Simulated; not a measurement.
Valence configurations of Pa I (all share [Rn]). Method: scalar-relativistic Kohn-Sham, PBEsol, spin-polarised, spherical densities, finite nucleus; open shells are filled with parallel spins first (spin-orbit coupling, left out, can overturn this in heavy ions); Fermi nuclear charge, rms radius 5.6995 fm; computed with a radial shooting solver on a logarithmic mesh with Libxc functionals. Energies are relative to 5f2 6d1 7s2; eigenvalues in eV for spin up.

valence              E (eV)  moment (Bohr magnetons)   e(5f)   e(6d)   e(7p)   e(7s)
5f2 6d1 7s2           0.000                        3  -2.824  -2.713       -  -4.418
5f3 7s2               0.613                        3  -0.621       -       -  -3.962
5f2 6d2 7s1           0.695                        5  -1.924  -2.385       -  -4.297
5f1 6d2 7s2           1.044                        3  -5.486  -3.567       -  -4.855
5f1 6d3 7s1           1.111                        5  -4.326  -3.075       -  -4.630
5f1 6d2.5 7s1.5       1.175                        4  -4.918  -3.342       -  -4.772
5f1.5 6d1 7s2 7p0.5   1.286                        3  -5.315  -3.943  -1.802  -5.278
5f3 6d1 7s1           1.797                        5  -0.174  -1.882       -  -4.024
5f2 6d1 7s1 7p1       2.184                        5  -4.032  -3.841  -2.052  -5.456
5f3 7s1 7p1           2.717                        5  -1.811       -  -1.937  -5.014

NIST lists [Rn] 5f2 6d1 7s2 as the ground configuration; this level of theory agrees among the configurations tried. The energies are those of spherical high-spin densities, not of single terms.

Cost: 10 timed runs behind this needed 0.31 to 0.49 s of wall time each (median 0.34 s), on one thread (processor not recorded).
